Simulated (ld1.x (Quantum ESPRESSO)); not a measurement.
# Pu: PAW pseudisation with PW91, scalar-relativistic reference atom.

* Element: Pu (Z = 94)
* Generator: ld1.x (Quantum ESPRESSO) 7.5
* Type: PAW
* Functional: PW91
* Relativity: scalar-relativistic
* Frozen core: [Xe] 4f14
* Valence charge: 26
* Reference configuration: 5d10 5f6 6s2 6p6 6d0.5 7s1.5 7p0
* Partial waves: 6s (bound): rcut 2.00, rcutus 2.30 bohr; 7s (bound): rcut 2.00, rcutus 2.30 bohr; 6p (bound): rcut 2.35, rcutus 2.85 bohr; 7p (bound, empty): rcut 2.35, rcutus 2.85 bohr; 5d (bound): rcut 1.25, rcutus 1.30 bohr; 6d (bound): rcut 1.25, rcutus 1.30 bohr; 5f (bound): rcut 1.45, rcutus 1.60 bohr; 5f channel at 3.45 Ry: rcut 1.45, rcutus 1.60 bohr
* Local potential: all-electron potential smoothed inside 2.60 bohr (lloc = -1)
* Core correction: Bessel-smoothed model core, default radius (core density twice the valence density)
* Augmentation charge: BG, radius 1.10 bohr

What the tests gave:

```json
{
  "Configuration tests": "test run stopped at test 1 of 7 (negative rho)",
  "Lowest eigenvalue of the overlap operator": "-0.28 (p channel); it is negative, so in a basis up to 400 Ry S is not positive definite and the file is unfit for use"
}
```

The ghost test of this file was not conclusive. Its overlap operator is not positive definite in a basis up to 400 Ry (lowest eigenvalue p -0.28), so the file is unfit for use: the generalised eigenproblem breaks down once the basis is large enough, and its test numbers describe a broken file.

Generation and tests took about 2.1 s on one core of a shared server CPU.
